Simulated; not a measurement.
Total energies of Rh(CCH)(CO)4 (C6HO4Rh) from the program at PBE-D4/def2-TZVP, gas phase (1 Eh = 27.2114 eV = 2625.5 kJ/mol). The reference geometry is relaxed at r2SCAN-D4/def2-SVP.

```xyz
12

Rh   -0.298    0.446   -0.038
C     0.820   -1.226    0.106
C     1.497   -2.238    0.194
H     2.093   -3.129    0.271
C    -1.368    2.044   -0.177
O    -2.002    2.992   -0.259
C     1.392    1.285   -0.549
O     2.423    1.685   -0.836
C    -0.658    0.122    1.855
O    -0.810   -0.149    2.955
C    -1.286   -0.578   -1.378
O    -1.801   -1.253   -2.144
```

```
                 state                       geometry  energy (Eh)
      charge 0 singlet                      reference   -640.41333
      charge 1 doublet                      reference   -640.09154
      charge 0 triplet  relaxed at r2SCAN-D4/def2-SVP   -640.33956
free Rh atom (quartet)                              –   -110.50182
 free C atom (triplet)                              –    -37.79597
 free H atom (doublet)                              –     -0.49962
 free O atom (triplet)                              –    -75.00967
```

In the def2 sets Rh takes a core potential; there is no spin–orbit coupling.

(1) Work out the vertical ionisation energy to the doublet.

(2) Which of the charge 0 states is lowest, and how far above it are the others?

(3) What is the binding energy per atom against free atoms?

(1) E(charge 1 doublet) − E(charge 0 singlet) = -640.09154 − (-640.41333) = 0.32179 Eh = 8.76 eV. For comparison, −ε of the highest occupied level is 6.10 eV at this level, 2.66 eV less.

(2) The singlet. triplet: -640.33956 − (-640.41333) = 0.07377 Eh = 193.7 kJ/mol.

(3) Atoms: 1 × (-110.50182) + 6 × (-37.79597) + 1 × (-0.49962) + 4 × (-75.00967) = -637.81594 Eh. Binding: -637.81594 − (-640.41333) = 2.59739 Eh = 70.68 eV, or 5.89 eV for each of 12 atoms (no zero-point energy, no counterpoise term).

At PBE-D4/def2-TZVP the gap within one spin of the charge 1 doublet nearly closes, so an electron or hole may be smeared out by delocalisation error.

Time and hardware: 3 timed runs behind this (PBE-D4/def2-TZVP single point; inputs of 12 atoms) took 12 to 68 s of wall time each, on 4 threads of Arm Neoverse N1. Launch command: `dft run in.yaml --threads 4 --pin off --events-out ev --progress --plain --max-ram 8704MiB`. The hosts were shared, so the times are rough. The program was a development build.
